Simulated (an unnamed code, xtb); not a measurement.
# Relative energy of two structures of CHClF2Ge

Structure I is `F[CH](F)[Ge][Cl]`, a singlet and structure II is a singlet given by its coordinates. Both are isolated molecules in the gas phase, relaxed with B3LYP-D3(BJ)/def2-SVP; the shapes shown needn't be the lowest conformers.

I (Å):

```tsv
atom	x (Å)	y (Å)	z (Å)
C	-0.1829	-1.3091	-2.2708
Cl	-0.5338	-4.0292	-0.7378
F	-0.9693	-1.4298	-3.3955
F	0.7018	-0.2927	-2.4824
Ge	0.8103	-3.1135	-2.2357
H	-0.8335	-1.0477	-1.4176
```

II (Å):

```xyz
6

C     0.0470    0.2062    0.5138
Cl    1.9004    0.1011    0.2996
F    -0.2783    0.6066   -2.2293
F    -0.2436    0.5318    1.7896
Ge    0.0453    1.7083   -0.8824
H    -0.3296   -0.7994    0.2733
```

Close contacts (Å): C1–Cl2 1.87, C1–F4 1.35, C1–Ge5 2.05, Cl2–Ge5 2.72, F3–Ge5 1.77, C1–H6 1.10.

Q: Which of the two would you expect CCSD(T)/def2-SVP + ΔMP2/def2-TZVPP electronic energies to favour?

A: Too close to call at this level: CCSD(T)/def2-SVP + ΔMP2/def2-TZVPP gives E(II) − E(I) = −4.15 kJ/mol.

How the difference moves with the method:

| level | geometry | E(II) − E(I) (kJ/mol) | departure from the last row (kJ/mol) | job, with rough time for the two |
| --- | --- | --- | --- | --- |
| B3LYP-D3(BJ)/def2-SVP | B3LYP-D3(BJ)/def2-SVP | +9.54 | +13.69 | optimisation, 81 s |
| HF/def2-SVP | B3LYP-D3(BJ)/def2-SVP | +30.33 | +34.48 | part of the CCSD(T) run |
| MP2/def2-SVP | B3LYP-D3(BJ)/def2-SVP | +0.08 | +4.23 | part of the CCSD(T) run |
| CCSD(T)/def2-SVP | B3LYP-D3(BJ)/def2-SVP | +6.89 | +11.04 | single point |
| CCSD(T)/def2-SVP + ΔMP2/def2-TZVPP | B3LYP-D3(BJ)/def2-SVP | −4.15 |  | single point, 48 s |

The largest departure from CCSD(T)/def2-SVP + ΔMP2/def2-TZVPP is that of HF/def2-SVP, 34.48 kJ/mol. Levels run at GFN2-xTB geometries aren't shown. The last row adds to CCSD(T) the change of the MP2 difference between the two basis sets, here −11.04 kJ/mol.

With harmonic frequencies from B3LYP-D3(BJ)/def2-SVP (ideal gas, rigid rotor, one conformer each, 298.15 K, 1 atm): on the last row, ΔE + ΔZPE = −6.66 kJ/mol. A mode under 50 cm⁻¹ makes harmonic enthalpies and free energies unreliable, so none is given.

The correlated steps freeze 17 core orbitals; the filled d shell of Ge is correlated, in a basis made for valence electrons. Run with the unnamed code; the last row on 1 thread of Arm Neoverse V1 on a shared host.

Hardware: 14 timed runs behind this (inputs of 6 atoms), on one thread of Arm Neoverse V1. The machines were shared, and the unnamed code was a development build.
